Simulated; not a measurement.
Species: Mt I. Configuration: [Rn] 5f14 6d5 7s2 7d2 (a chosen configuration; the ground configuration is not known).

Calculated with a radial shooting solver on a logarithmic mesh with Libxc functionals: Dirac Kohn-Sham, PBE, spin-unpolarised, spherical densities, finite nucleus; open shells fill j = l - 1/2 first; Fermi nuclear charge, rms radius 6.02 fm (estimated from 0.836 A^(1/3) + 0.57 fm).

Energy parts (hartree):
| part | energy |
|---|---|
| total | -43949.6310 |
| kinetic | 60893.6561 |
| electron-nucleus | -119961.8262 |
| Hartree | 15783.0268 |
| exchange-correlation | -664.4877 |

Orbitals (lengths in bohr, moments of r in powers of bohr; <r^-3> diverges for s and p1/2; r(max) is where P^2 peaks):
[
 {"orbital": "1s1/2", "occ.": "2", "eigenvalue (hartree)": "-6533.817", "<1/r>": "173.6", "<r>": "0.01035", "r(max)": "0.005677", "<r^-3>": "-"},
 {"orbital": "2s1/2", "occ.": "2", "eigenvalue (hartree)": "-1310.078", "<1/r>": "46.05", "<r>": "0.04245", "r(max)": "0.03651", "<r^-3>": "-"},
 {"orbital": "2p1/2", "occ.": "2", "eigenvalue (hartree)": "-1275.028", "<1/r>": "46.52", "<r>": "0.03319", "r(max)": "0.02424", "<r^-3>": "-"},
 {"orbital": "2p3/2", "occ.": "4", "eigenvalue (hartree)": "-933.4102", "<1/r>": "27.83", "<r>": "0.04605", "r(max)": "0.03572", "<r^-3>": "66680"},
 {"orbital": "3s1/2", "occ.": "2", "eigenvalue (hartree)": "-348.3676", "<1/r>": "16.25", "<r>": "0.1121", "r(max)": "0.1047", "<r^-3>": "-"},
 {"orbital": "3p1/2", "occ.": "2", "eigenvalue (hartree)": "-331.2967", "<1/r>": "16.27", "<r>": "0.1038", "r(max)": "0.09546", "<r^-3>": "-"},
 {"orbital": "3p3/2", "occ.": "4", "eigenvalue (hartree)": "-249.2362", "<1/r>": "11.30", "<r>": "0.1267", "r(max)": "0.1178", "<r^-3>": "17880"},
 {"orbital": "3d3/2", "occ.": "4", "eigenvalue (hartree)": "-222.3820", "<1/r>": "11.20", "<r>": "0.1082", "r(max)": "0.08923", "<r^-3>": "3234"},
 {"orbital": "3d5/2", "occ.": "6", "eigenvalue (hartree)": "-207.8737", "<1/r>": "10.41", "<r>": "0.1145", "r(max)": "0.09476", "<r^-3>": "2204"},
 {"orbital": "4s1/2", "occ.": "2", "eigenvalue (hartree)": "-98.03253", "<1/r>": "6.933", "<r>": "0.2407", "r(max)": "0.2319", "<r^-3>": "-"},
 {"orbital": "4p1/2", "occ.": "2", "eigenvalue (hartree)": "-89.74893", "<1/r>": "6.852", "<r>": "0.2364", "r(max)": "0.2262", "<r^-3>": "-"},
 {"orbital": "4p3/2", "occ.": "4", "eigenvalue (hartree)": "-66.63791", "<1/r>": "5.158", "<r>": "0.2786", "r(max)": "0.2673", "<r^-3>": "5171"},
 {"orbital": "4d3/2", "occ.": "4", "eigenvalue (hartree)": "-53.69126", "<1/r>": "4.990", "<r>": "0.2703", "r(max)": "0.2533", "<r^-3>": "909.9"},
 {"orbital": "4d5/2", "occ.": "6", "eigenvalue (hartree)": "-49.84949", "<1/r>": "4.710", "<r>": "0.2818", "r(max)": "0.2641", "<r^-3>": "598.5"},
 {"orbital": "4f5/2", "occ.": "6", "eigenvalue (hartree)": "-32.82839", "<1/r>": "4.492", "<r>": "0.2615", "r(max)": "0.2168", "<r^-3>": "161.2"},
 {"orbital": "4f7/2", "occ.": "8", "eigenvalue (hartree)": "-31.71159", "<1/r>": "4.388", "<r>": "0.2669", "r(max)": "0.2214", "<r^-3>": "146.8"},
 {"orbital": "5s1/2", "occ.": "2", "eigenvalue (hartree)": "-24.86067", "<1/r>": "3.190", "<r>": "0.4794", "r(max)": "0.4640", "<r^-3>": "-"},
 {"orbital": "5p1/2", "occ.": "2", "eigenvalue (hartree)": "-21.22216", "<1/r>": "3.086", "<r>": "0.4885", "r(max)": "0.4693", "<r^-3>": "-"},
 {"orbital": "5p3/2", "occ.": "4", "eigenvalue (hartree)": "-14.76924", "<1/r>": "2.429", "<r>": "0.5731", "r(max)": "0.5476", "<r^-3>": "1435"},
 {"orbital": "5d3/2", "occ.": "4", "eigenvalue (hartree)": "-9.45802", "<1/r>": "2.221", "<r>": "0.6109", "r(max)": "0.5690", "<r^-3>": "225.2"},
 {"orbital": "5d5/2", "occ.": "6", "eigenvalue (hartree)": "-8.53038", "<1/r>": "2.106", "<r>": "0.6372", "r(max)": "0.5917", "<r^-3>": "144.8"},
 {"orbital": "5f5/2", "occ.": "6", "eigenvalue (hartree)": "-2.37223", "<1/r>": "1.701", "<r>": "0.7671", "r(max)": "0.6492", "<r^-3>": "27.12"},
 {"orbital": "5f7/2", "occ.": "8", "eigenvalue (hartree)": "-2.19151", "<1/r>": "1.656", "<r>": "0.7864", "r(max)": "0.6625", "<r^-3>": "24.16"},
 {"orbital": "6s1/2", "occ.": "2", "eigenvalue (hartree)": "-4.54098", "<1/r>": "1.388", "<r>": "1.002", "r(max)": "0.9347", "<r^-3>": "-"},
 {"orbital": "6p1/2", "occ.": "2", "eigenvalue (hartree)": "-3.29421", "<1/r>": "1.274", "<r>": "1.078", "r(max)": "0.9879", "<r^-3>": "-"},
 {"orbital": "6p3/2", "occ.": "4", "eigenvalue (hartree)": "-2.05445", "<1/r>": "0.9923", "<r>": "1.317", "r(max)": "1.187", "<r^-3>": "256.6"},
 {"orbital": "6d3/2", "occ.": "4", "eigenvalue (hartree)": "-0.67221", "<1/r>": "0.7357", "<r>": "1.748", "r(max)": "1.457", "<r^-3>": "24.13"},
 {"orbital": "6d5/2", "occ.": "1", "eigenvalue (hartree)": "-0.57666", "<1/r>": "0.6867", "<r>": "1.862", "r(max)": "1.542", "<r^-3>": "14.55"},
 {"orbital": "7s1/2", "occ.": "2", "eigenvalue (hartree)": "-0.62006", "<1/r>": "0.5276", "<r>": "2.430", "r(max)": "2.164", "<r^-3>": "-"},
 {"orbital": "7p1/2", "occ.": "0", "eigenvalue (hartree)": "-0.35376", "<1/r>": "0.4382", "<r>": "2.904", "r(max)": "2.501", "<r^-3>": "-"},
 {"orbital": "7p3/2", "occ.": "0", "eigenvalue (hartree)": "-0.21865", "<1/r>": "0.3380", "<r>": "3.720", "r(max)": "3.135", "<r^-3>": "26.66"},
 {"orbital": "7d3/2", "occ.": "2", "eigenvalue (hartree)": "-0.04415", "<1/r>": "0.1706", "<r>": "7.149", "r(max)": "6.143", "<r^-3>": "0.8818"},
 {"orbital": "7d5/2", "occ.": "0", "eigenvalue (hartree)": "-0.04058", "<1/r>": "0.1628", "<r>": "7.465", "r(max)": "6.444", "<r^-3>": "0.5620"}
]

The highest occupied level is 7d3/2 at -1.201 eV. The configuration is held as typed, so some empty levels lie below it. The density falls to 0.001 e/bohr^3 at r = 5.08 bohr. Summed over all electrons, <r^2> = 180.2 bohr^2, which gives a Langevin (diamagnetic) susceptibility term of -143 x 10^-6 cm^3/mol. The electron density at the nucleus is 2.675e+07 e/bohr^3.

Cost: the calculation behind this took 0.31 s of wall time on one thread (processor not recorded).
